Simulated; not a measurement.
Si3+, 11 electrons, occupied as [He] 2s1.75 2p6 3s1 4f0.25 (fractional occupations, a model configuration). Calculated with a radial shooting solver on a logarithmic mesh with Libxc functionals: Dirac Kohn-Sham, PW91, spin-unpolarised, spherical densities, finite nucleus; open shells fill j = l - 1/2 first; Fermi nuclear charge, rms radius 3.1224 fm.

Spin-orbit splittings of the eigenvalues, e(l+1/2) - e(l-1/2), with zeta = 2 splitting/(2l+1) and mean radii in bohr:

shell  occ.  splitting (eV)   zeta (eV)  <r> j=l-1/2  <r> j=l+1/2
2p        6          0.6673      0.4448       0.5268       0.5289
3p        0         0.07126     0.04751        1.982        1.986
3d        0        0.003359    0.001343        2.358        2.358
4f     0.25       0.0002059  0.00005881        4.883        4.883

The calculation behind this needed 0.07 s (wall time) on one thread of Arm Neoverse V2. The host was shared, so the time is rough.
